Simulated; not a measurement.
`[CH3][Al]([NH2])[Cl]` + NH₃ → `[CH3][Al]([NH2])[NH2]` + HCl  (ligand exchange at the Al–Cl bond)

Isolated molecules relaxed with PBE0-D4/def2-TZVP; ΔE leaves out vibrations. CCSD(T)/CBS adds triple-zeta CCSD(T) − MP2 to the extrapolated MP2 energy (def2 sets, frozen cores). This one scheme is used for every species. Functionals use def2-TZVPP. Each species was taken in one conformer, which may not be the lowest.

`[CH3][Al]([NH2])[Cl]`:

```xyz
9

C    -1.477    0.024   -0.316
Al    0.406    0.439   -0.139
N     1.574   -0.623    0.639
Cl    1.179    2.247   -0.896
H    -2.091    0.782    0.180
H    -1.726   -0.948    0.116
H    -1.776    0.014   -1.368
H     2.555   -0.418    0.737
H     1.357   -1.517    1.047
```

NH₃:

Cartesian coordinates in Å:
```
N -0.173 -0.195 -0.108
H 0.739 -0.216 -0.547
H -0.540 0.741 -0.230
H -0.027 -0.329 0.885
```

`[CH3][Al]([NH2])[NH2]`:

```xyz
11

C    -1.289    0.925   -0.689
Al    0.161   -0.122    0.085
N     1.833    0.107   -0.459
N    -0.156   -1.319    1.355
H    -2.271    0.525   -0.422
H    -1.229    0.950   -1.781
H    -1.257    1.963   -0.345
H     2.642   -0.378   -0.108
H     2.107    0.758   -1.176
H    -1.071   -1.517    1.725
H     0.531   -1.893    1.815
```

HCl:

Cartesian coordinates in Å:
```
Cl -0.193 -0.388 0.470
H 0.193 0.388 -0.470
```

Question: Is it downhill or uphill in electronic energy at CCSD(T)/CBS, and by how much? (Estimate.)

Answer: The calculation gave: Uphill: ΔE = +87.1 kJ/mol.

Question: What do these levels give: PBE-QIDH, PBE, revPBE, BHLYP, RPA@PBE/def2-TZVPP, MP2/CBS(def2)? (Estimate.)

Answer: Computed: PBE-QIDH 91.2, PBE 88.4, revPBE 90.4, BHLYP 89.4, RPA@PBE/def2-TZVPP 81.4, MP2/CBS(def2) 89.7 kJ/mol.

Largest T1 diagnostic among the species: 0.010.

Leaving LDA and LC-ωPBE aside and taking each functional with its dispersion term where it has one, the values, not all of them listed here, spread over 8.3 kJ/mol, from BLYP-D4 to B97M-V. LDA lies −7.0 kJ/mol from PBE without D4. In def2-TZVPP, CCSD(T) changes the Hartree–Fock value by −9.8 kJ/mol (the triples alone add −0.1 kJ/mol) and MP2 changes it by −7.2 kJ/mol.

Wall times of runs on species here (2 to 11 atoms): LC-wPBE/def2-TZVPP single point, 0.75 s; BLYP-D4/def2-TZVPP single point (4 runs), 0.2 to 2.6 s each; PBE0-D4/def2-TZVPP single point (4 runs), 0.2 to 3.6 s each; PBE0-D4/def2-TZVP relaxation (4 runs), 0.65 to 50 s each; CCSD(T)/def2-TZVPP single point (4 runs), 0.25 to 79 s each; PBE0-D4/def2-TZVP vibrational analysis (4 runs), 1.5 s to 2.3 min each. They ran on 2 threads of AMD EPYC 7R13 (where recorded). Some hosts were shared, so the times are rough. The program was a development build.
